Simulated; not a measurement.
All-electron atom: Sg III in [Hg] 5f14 6p5 6d4 7s1 (not the ground configuration). All-electron calculation, scalar-relativistic Kohn-Sham, SOGGA, spin-polarised, spherical densities, finite nucleus; open shells are filled with parallel spins first (spin-orbit coupling, left out, can overturn this in heavy ions); Fermi nuclear charge, rms radius 5.97 fm (estimated from 0.836 A^(1/3) + 0.57 fm). Program: a radial shooting solver on a logarithmic mesh with Libxc functionals.

Local quantities along the radius. ELF = 1/(1 + alpha^2) is the electron localisation function; alpha = (tau - tau_W)/tau_unif compares the Pauli kinetic energy density with that of the uniform gas (summed over spins); 4 pi r^2 rho is in e/bohr; r v_xc is r times the local exchange-correlation potential of spin up (hartree bohr). tau is taken from the large components.

r (bohr)     ELF    alpha  4 pi r^2 rho   r v_xc
0.0004742  1.000  0.01209         20.62  -0.1288
0.0005521  1.000  0.01303         24.77  -0.1369
0.0006479  1.000  0.01421         29.90  -0.1468
0.0007543  1.000  0.01554         35.60  -0.1575
0.0008851  1.000  0.01723         42.57  -0.1705
0.00103    1.000  0.01917         50.17  -0.1845
0.0012     1.000  0.02155         58.79  -0.2001
0.001408   0.999  0.02468         68.97  -0.2184
0.001639   0.999  0.02844         79.65  -0.2375
0.001923   0.999  0.03355         91.81  -0.2593
0.002239   0.998  0.03994         104.0  -0.2815
0.002606   0.998  0.04845         116.5  -0.3050
0.003059   0.996  0.06078         129.3  -0.3307
0.003561   0.994  0.07727         140.6  -0.3557
0.004179   0.990   0.1024         150.7  -0.3819
0.004865   0.981   0.1379         157.8  -0.4061
0.005663   0.965   0.1914         161.6  -0.4287
0.006646   0.928   0.2789         161.8  -0.4501
0.007737   0.857   0.4083         158.4  -0.4675
0.009079   0.726   0.6145         151.9  -0.4826
0.01057    0.561   0.8846         144.8  -0.4948
0.0123     0.416    1.184         139.4  -0.5073
0.01444    0.340    1.393         138.8  -0.5272
0.01681    0.351    1.360         145.4  -0.5621
0.01973    0.445    1.117         160.8  -0.6211
0.02297    0.579   0.8533         181.1  -0.6907
0.02673    0.693   0.6661         201.7  -0.7607
0.03137    0.749   0.5787         216.0  -0.8233
0.03652    0.733   0.6035         216.6  -0.8644
0.04286    0.629   0.7679         203.2  -0.8848
0.0499     0.467    1.068         184.8  -0.8886
0.05809    0.356    1.344         173.1  -0.9004
0.06817    0.387    1.259         178.2  -0.9640
0.07936    0.534   0.9350         197.0   -1.074
0.09239    0.667   0.7068         213.7   -1.177
0.1084     0.690   0.6709         209.7   -1.234
0.1262     0.571   0.8662         183.2   -1.226
0.1481     0.374    1.294         152.1   -1.187
0.1724     0.346    1.373         143.1   -1.221
0.2007     0.516   0.9693         155.1   -1.360
0.2356     0.682   0.6821         164.6   -1.487
0.2742     0.696   0.6602         147.6   -1.510
0.3218     0.541   0.9204         108.0   -1.415
0.3746     0.324    1.445         75.22   -1.284
0.4361     0.325    1.441         62.71   -1.284
0.5118     0.545   0.9144         63.55   -1.413
0.5958     0.646   0.7395         62.09   -1.488
0.6992     0.603   0.8114         52.29   -1.478
0.814      0.512   0.9764         39.77   -1.416
0.9476     0.455    1.094         29.05   -1.356
1.112      0.460    1.083         20.77   -1.318
1.295      0.485    1.030         14.81   -1.287
1.519      0.485    1.030         9.914   -1.239
1.769      0.467    1.069         6.499   -1.180
2.059      0.460    1.084         4.162   -1.114
2.416      0.463    1.077         2.522   -1.025
2.813      0.438    1.133         1.447  -0.8916
3.301      0.346    1.375        0.6933  -0.6968
3.843      0.206    1.964        0.2839  -0.5361
4.474      0.081    3.376       0.09286  -0.4902
5.25       0.017    7.534       0.02117  -0.3785
6.112      0.002    20.86      0.003661  -0.2302
7.172      0.000    82.22     0.0003786  -0.1153

On this mesh the ELF has minima near r = 0.014, 0.058, 0.17, 0.37 bohr, which separate the shells, and maxima near 0.031 (0.75), 0.11 (0.69), 0.27 (0.70), 0.60 (0.65), 1.5 (0.49), 2.4 (0.46).

Timing: the calculation behind this took 0.52 s of wall time on one thread (processor not recorded).
